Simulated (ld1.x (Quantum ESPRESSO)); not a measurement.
## PBE PAW dataset for tin, scalar-relativistic all-electron reference.

Sn (Z = 50), PAW, made with ld1.x (Quantum ESPRESSO) 7.5 (PBE, scalar-relativistic). Core [Kr] 4d10, reference 5s2 5p2. Waves: 5s (bound): rcut 1.45, rcutus 1.95 bohr; 5s channel at 4.4 Ry: rcut 1.45, rcutus 1.95 bohr; 5p (bound): rcut 2.15, rcutus 2.95 bohr; 5p channel at 0.4 Ry: rcut 2.15, rcutus 2.95 bohr. Local part: all-electron potential smoothed inside 2.20 bohr (lloc = -1). Core correction: Bessel-smoothed model core, default radius (core density twice the valence density). Augmentation charge: PSQ, inside the norm-conserving radii.

All-electron outer shells of the reference configuration (PBE, scalar-relativistic, ld1.x):

| shell | level (eV) | outermost node (bohr) | outermost maximum (bohr) |
| --- | --- | --- | --- |
| 4p | -89.70 | 0.41 | 0.79 |
| 4d | -25.84 | 0.39 | 0.88 |
| 5s | -10.55 | 0.98 | 2.01 |
| 5p | -3.69 | 1.09 | 2.55 |

**Question.** Does the generator finish with these settings?

**Answer.** No. ld1.x (Quantum ESPRESSO) 7.5 stopped with "new_paw_hamiltonian: negative rho": the spherical valence density built from the smooth waves and the augmentation charge turned negative at some radius.

Timing: the calculation behind this lasted 0.15 s of wall time on one thread (processor not recorded).
